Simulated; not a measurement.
Ne+, 9 electrons, occupied as 1s1 2s2 2p5 3d1 (not the ground configuration). All-electron calculation, non-relativistic Kohn-Sham, XLYP, spin-polarised, spherical densities, point nucleus; open shells are filled with parallel spins first. Program: a radial shooting solver on a logarithmic mesh with Libxc functionals.

Normalised radial functions P(r) = r R(r), r in bohr:

r          1s up   2p up    3s up
0.007364  0.4296  0.0021   0.0332
0.00837   0.4834  0.0027   0.0374
0.009513  0.5431  0.0035   0.0420
0.01081   0.6093  0.0045   0.0471
0.01229   0.6823  0.0058   0.0527
0.01408   0.7678  0.0075   0.0593
0.016     0.8559  0.0096   0.0660
0.01819   0.9517  0.0123   0.0734
0.02067   1.0550  0.0157   0.0812
0.02349   1.1656  0.0200   0.0896
0.0267    1.2828  0.0254   0.0984
0.03035   1.4056  0.0323   0.1075
0.03449   1.5324  0.0408   0.1168
0.0392    1.6613  0.0515   0.1259
0.04455   1.7895  0.0648   0.1348
0.05063   1.9136  0.0813   0.1428
0.05755   2.0293  0.1015   0.1497
0.06541   2.1320  0.1262   0.1547
0.07434   2.2161  0.1560   0.1572
0.08449   2.2758  0.1919   0.1565
0.09603   2.3054  0.2345   0.1516
0.11      2.2976  0.2879   0.1410
0.125     2.2490  0.3463   0.1249
0.1421    2.1577  0.4128   0.1023
0.1615    2.0237  0.4873   0.0726
0.1836    1.8498  0.5687   0.0358
0.2086    1.6426  0.6557  -0.0076
0.2371    1.4116  0.7457  -0.0566
0.2695    1.1692  0.8357  -0.1092
0.3063    0.9292  0.9215  -0.1625
0.3482    0.7048  0.9982  -0.2129
0.3957    0.5072  1.0606  -0.2560
0.4497    0.3440  1.1029  -0.2870
0.5111    0.2182  1.1205  -0.3010
0.5809    0.1284  1.1100  -0.2939
0.6603    0.0693  1.0702  -0.2627
0.7504    0.0340  1.0022  -0.2062
0.8597    0.0142  0.9030  -0.1193
0.9771    0.0055  0.7905  -0.0157
1.111     0.0019  0.6667   0.1034
1.262     0.0005  0.5399   0.2301
1.435     0.0001  0.4180   0.3552
1.63      0.0000  0.3080   0.4684
1.853     0.0000  0.2147   0.5593
2.106     0.0000  0.1403   0.6182
2.394     0.0000  0.0851   0.6394
2.721     0.0000  0.0476   0.6254
3.092     0.0000  0.0244   0.5803
3.514     0.0000  0.0113   0.5065
3.994     0.0000  0.0047   0.4127
4.54      0.0000  0.0017   0.3116
5.16      0.0000  0.0005   0.2161
5.864     0.0000  0.0001   0.1364
6.719     0.0000  0.0000   0.0746
7.636     0.0000  0.0000   0.0375
8.679     0.0000  0.0000   0.0166
9.864     0.0000  0.0000   0.0064
11.21     0.0000  0.0000   0.0021
12.74     0.0000  0.0000   0.0006
14.48     0.0000  0.0000   0.0001
16.46     0.0000  0.0000   0.0000

1s up: eigenvalue -970.35 eV, 0 radial nodes, <r> = 0.153 bohr, 90 % of the charge inside 0.272 bohr. 2p up: eigenvalue -56.576 eV, 0 radial nodes, <r> = 0.733 bohr, 90 % of the charge inside 1.24 bohr. 3s up (empty): eigenvalue -12.666 eV, 2 radial nodes at r = 0.204, 0.995 bohr, <r> = 2.88 bohr, 90 % of the charge inside 4.33 bohr.

The run behind this took 0.1 s of wall time on one thread (processor not recorded).
